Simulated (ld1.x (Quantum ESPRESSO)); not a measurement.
Logarithmic derivatives: argon (Ar), PAW

| Item | Value |
| --- | --- |
| Element | argon |
| Generator | ld1.x (Quantum ESPRESSO) 7.5 |
| Type | PAW |
| Functional | PBEsol |
| Relativity | fully relativistic |
| Frozen core | [He] |
| Valence charge | 16 |
| Reference configuration | 2s2 2p6 3s2 3p5.5 (charge +0.5) |
| Partial waves | 2s (bound): rcut 0.75, rcutus 0.80 bohr; 3s (bound): rcut 0.75, rcutus 0.80 bohr; 2p (bound): rcut 0.60, rcutus 0.70 bohr; 3p (bound): rcut 0.60, rcutus 0.70 bohr |
| Local potential | all-electron potential smoothed inside 0.55 bohr (lloc = -1) |
| Core correction | Bessel-smoothed model core inside 0.50 bohr |
| Augmentation charge | PSQ, inside the norm-conserving radii |

Open shells are filled in proportion to 2j + 1 (rel_dist='average').

The phase is arctan(r·u′/u) with u = r·R(r), unwrapped; energies in Ry, scanned from -24 to 5 Ry. A pole is an energy at which the radial function vanishes at the test radius. The pseudo phase is shifted by a multiple of π to meet the all-electron one at the reference energy, and phase errors are pseudo minus all-electron; the curves can meet again beyond the range given. Levels narrower than the energy grid can be missing from the lists of poles.

```json
{"channel": "s", "radius (bohr)": "0.90", "reference energy (Ry)": "-2.22", "poles, all-electron": "-21.27", "poles, pseudo": "-21.27", "unbroken range about the reference energy with phases within 0.05 rad": "the whole range", "phase error 1 Ry above the reference energy (rad)": "+0.000"}
{"channel": "p1/2", "radius (bohr)": "0.90", "reference energy (Ry)": "-1.18", "poles, all-electron": "-16.64", "poles, pseudo": "-16.65", "unbroken range about the reference energy with phases within 0.05 rad": "the whole range", "phase error 1 Ry above the reference energy (rad)": "-0.000"}
{"channel": "p3/2", "radius (bohr)": "0.90", "reference energy (Ry)": "-1.17", "poles, all-electron": "-16.46", "poles, pseudo": "-16.46", "unbroken range about the reference energy with phases within 0.05 rad": "the whole range", "phase error 1 Ry above the reference energy (rad)": "-0.000"}
```

The ghost test of this file was not conclusive.

Phases in the s channel:

```tsv
E (Ry)	all-electron	pseudo
-24.00	0.857	0.859
-23.20	-0.003	-0.001
-22.40	-1.215	-1.215
-21.60	-1.515	-1.515
-20.80	-1.624	-1.624
-20.00	-1.682	-1.681
-19.20	-1.719	-1.718
-18.40	-1.745	-1.745
-17.60	-1.767	-1.766
-16.80	-1.785	-1.784
-16.00	-1.801	-1.801
-15.20	-1.816	-1.816
-14.40	-1.831	-1.831
-13.60	-1.845	-1.845
-12.80	-1.860	-1.860
-12.00	-1.875	-1.875
-11.20	-1.891	-1.890
-10.40	-1.907	-1.907
-9.60	-1.925	-1.925
-8.80	-1.945	-1.945
-8.00	-1.966	-1.966
-7.20	-1.990	-1.990
-6.40	-2.017	-2.017
-5.60	-2.047	-2.047
-4.80	-2.082	-2.082
-4.00	-2.122	-2.122
-3.20	-2.169	-2.169
-2.40	-2.225	-2.225
-1.60	-2.292	-2.292
-0.80	-2.374	-2.374
0.00	-2.475	-2.475
0.80	-2.599	-2.598
1.60	-2.750	-2.748
2.40	-2.930	-2.927
3.20	-3.134	-3.128
4.00	-3.347	-3.339
4.80	-3.551	-3.542
```

Timing: the calculation behind this took 9.5 s of wall time on one thread (processor not recorded).
